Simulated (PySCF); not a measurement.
Structure elucidation problem

An unknown has the formula C$_{9}$H$_{6}$O. Its calculated NMR data are:

1H NMR (600 MHz, computed): δ 10.19 (s, 1H), 8.19 (m, 2H), 8.05 (m, 2H), 3.15 (s, 1H).

13C{1H} NMR (computed): δ 195.3, 139.8 (2C), 139.7, 136.6 (2C), 133.2, 93.1, 88.6.

Calculated, not measured (PySCF): shieldings: GIAO PBE0/pcSseg-1, geometry: GFN2-xTB. No relativistic terms, rapidly exchanging positions averaged, single conformer, no solvent model.

Shifts are taken against calculated references (same method and geometry level): 1H and 13C against TMS.

Problem. Which candidate is it?
A. C#Cc1ccc(C=O)cc1
B. C#CC(=O)c1ccccc1
C. C#Cc1ccccc1C=O

Solution. A. 

- Rings plus π bonds: 7 (1 ring in the answer).
- 7 carbon signals for 9 carbons: some carbons are equivalent by symmetry or fast rotation.
- Carbon types of the structure: 3 × C, 6 × CH, which accounts for all hydrogens.
- δC 195.3: aldehyde carbonyl carbon; the double bond to the heteroatom, with no lone-pair donor beside it, deshields it most.
- δC 139.8, 136.6: aromatic CH; the aromatic region.
- δC 93.1: terminal alkyne carbon; the triple bond shields along its axis, which puts it between sp3 and sp2 carbons.
- δC 88.6: alkyne carbon; the triple bond shields along its axis, which puts it between sp3 and sp2 carbons.
- δH 10.19: hydrogen on an aldehyde carbonyl carbon; deshielded by the polar, anisotropic C=O bond.

The others: C#Cc1ccccc1C=O would give 9 carbon signals, not 7; C#CC(=O)c1ccccc1 has carbons computed at 180.7, 141.7, 140.4, 136.8, 133.9, 89.6, 84.4.

Shifts are as computed. Against solution values, carbons near 30 ppm lie about +3 ppm off and those near 130 ppm about +5 ppm. Of 1211 compounds with measured shifts, 218 miss one by over three times the rms of a fit or turn the order of signals round; such compounds aren't used in these exercises. Multiplicities follow the n + 1 count of equivalent neighbours, as no J values were calculated; m marks all less simple cases, F and P coupling included.

Timing: 3 timed runs behind this (PBE0/pcSseg-1 NMR shielding; inputs of 16 atoms) took 32 to 97 s of wall time each, on one thread of Arm Neoverse V1 (where recorded). Some hosts were shared, so the times are rough.
